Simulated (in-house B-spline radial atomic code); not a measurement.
A calculation on Pu+: its settings, and results tabulated from the run. All numbers are computed (scalar-relativistic (X2C) PBE0, spin-polarised, spherical fractional occupations, exact exchange averaged over the configuration; Fermi nucleus of rms radius 5.8948 fm) with an all-electron radial atomic-structure program (B-spline basis), not measured.

Command:
```bash
python run_scf.py task.json out
```
Settings (nuclear radius in fm, mass in u):
```
Z                94
configuration    [Rn] 5f6 7s1
hamiltonian      x2c
method           pbe0
spin_polarised   True
nucleus          fermi
rms_radius       5.8948
atomic_mass      244.0642
speed_of_light   137.035999084
exact_exchange   averaged over the configuration
```

Output (hartree, bohr):
```
 radial grid: 80 intervals, B-splines of order 8, outer radius 60 bohr

 iter        energy (Eh)    residual
    1      -29566.359619    1.54e+00
    2      -29573.661485    4.77e-01
    3      -29579.750936    1.13e-01
    4      -29580.184070    3.59e-02
    5      -29580.230412    2.08e-02
    6      -29580.240175    4.66e-03
    7      -29580.240405    2.71e-03
    8      -29580.240802    7.20e-04
    9      -29580.240818    5.63e-05
   10      -29580.240818    6.47e-06
   11      -29580.240818    2.35e-07

 total energy                    -29580.24082
 kinetic                           36651.4139
 electron-nucleus                 -76756.9328
 Hartree                           11030.9396
 exact exchange                     -124.3305
 exchange-correlation               -381.3310

 orbital      occ     eigenvalue          <r>       <r^2>       <1/r>       r_max
 1s up      1.000     -4478.1790    0.0122672 0.000218467     148.283    0.006725
 1s down    1.000     -4478.1785    0.0122672 0.000218467     148.283    0.006725
 2s up      1.000      -845.7223    0.0544306  0.00358605     35.6042     0.04649
 2s down    1.000      -845.7215    0.0544304  0.00358602     35.6042     0.04649
 2p up      3.000      -703.8178    0.0511135  0.00322187     25.5107     0.03924
 2p down    3.000      -703.8173    0.0511133  0.00322184     25.5107     0.03924
 3s up      1.000      -215.9881     0.142434   0.0233857     12.5105      0.1326
 3s down    1.000      -215.9622     0.142427   0.0233835     12.5114      0.1325
 3p up      3.000      -176.4787     0.146576    0.025057     9.88481       0.135
 3p down    3.000      -176.4509     0.146567   0.0250542     9.88556       0.135
 3d up      5.000      -140.5562     0.134596   0.0211835     8.89869      0.1109
 3d down    5.000      -140.5309     0.134583   0.0211792     8.89951      0.1109
 4s up      1.000       -56.2746     0.309148    0.108029     5.24391      0.2951
 4s down    1.000       -56.2581      0.30918    0.108047     5.24265      0.2951
 4p up      3.000       -43.2396     0.332184    0.125471     4.33192      0.3147
 4p down    3.000       -43.2256     0.332192    0.125467     4.33126      0.3147
 4d up      5.000       -29.6777     0.345993    0.137804     3.84119       0.319
 4d down    5.000       -29.6621     0.345952    0.137747     3.84093       0.319
 5s up      1.000       -12.8873     0.642468    0.461435     2.29024      0.6109
 5s down    1.000       -12.8007     0.640593    0.458705     2.29924        0.61
 5p up      3.000        -8.7797     0.720657    0.582936     1.90757      0.6763
 5p down    3.000        -8.6621     0.717729     0.57819     1.91731      0.6747
 4f up      7.000       -15.8251     0.340591    0.135484     3.48182      0.2759
 4f down    7.000       -15.7941      0.34058    0.135422     3.48114       0.276
 5d up      5.000        -4.3169     0.847923    0.816919     1.56523      0.7656
 5d down    5.000        -4.1506     0.843224    0.808068      1.5759      0.7623
 6s up      1.000        -2.1661      1.42304     2.26443    0.948945         1.3
 6s down    1.000        -2.0282      1.43776     2.31293    0.935913       1.306
 6p up      3.000        -1.1584      1.75758      3.4827     0.73851       1.551
 6p down    3.000        -1.0495      1.78656     3.59934    0.722706       1.567
 5f up      6.000        -0.3963      1.37928     2.38337    0.979773      0.9943
 7s up      1.000        -0.3598      3.77288     15.9427    0.332855        3.32
```

Time taken, with all properties: 0.97 s on 1 thread of AMD EPYC 7R13 Processor (shared host).

One-electron X2C: radii and densities carry no picture-change correction, so inner-shell <1/r> comes out high (for 1s by about 2 % at Z = 33, 5 % at 54, 10 % at 75, 30 % at 118) and <r> low.
